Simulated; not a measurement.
The gradient vanishes at this geometry of H4HfO4 (charge +1), reached from a start meant as [Hf(OH)4]+.

```xyz
9

Hf    -0.0970    -0.1461     0.2726
O      1.3034    -0.1814    -1.2135
H      2.0905     0.3206    -1.4812
O      0.4611     0.4936     1.9637
H      0.6583     0.7277     2.8738
O     -0.5085     1.3798    -1.0209
H     -0.8845     1.4973    -1.9086
O     -1.2334    -1.6577     0.2072
H     -1.7900    -2.4337     0.3069
```
Charge +1, spin multiplicity 2.

### Question
Minimum or saddle, according to B3LYP (VWN5)/def2-TZVP with def2 ECPs, unrestricted?

### Answer
Minimum. Harmonic wavenumbers (cm⁻¹): 91, 137, 138, 161, 172, 312, 322, 393, 427, 428, 473, 481 (the lowest ones). No other multiplicity that converged ends lower. At this point <S²> = 0.77. Spin–orbit coupling is left out, which matters for heavy atoms.
